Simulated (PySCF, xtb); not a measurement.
CH5FGaNO, SMILES [Ga]([F])([O]C)[NH2]. Other conformers were not sampled.

Harmonic wavenumbers (cm⁻¹) from GFN2-xTB (xtb) at its own minimum, in rising order: 68, 68, 103, 125, 148, 171, 229, 418, 480, 512, 599, 685, 1045, 1121, 1124, 1404, 1423, 1467, 1468, 2926, 2949, 2958, 3351, 3386.

Task: What does PBE-D3(BJ)/def2-SVP (PySCF) give at its own minimum? (Estimate from the structure and the level; the computed values follow.)

Result: 43, 84, 99, 166, 185, 256, 293, 344, 589, 683, 715, 768, 1093, 1131, 1155, 1416, 1423, 1426, 1470, 2896, 2960, 3007, 3486, 3592. Paired by order, the mean absolute difference is 58 cm⁻¹ and the zero-point energies are 40.4 and 41.9 kcal/mol.
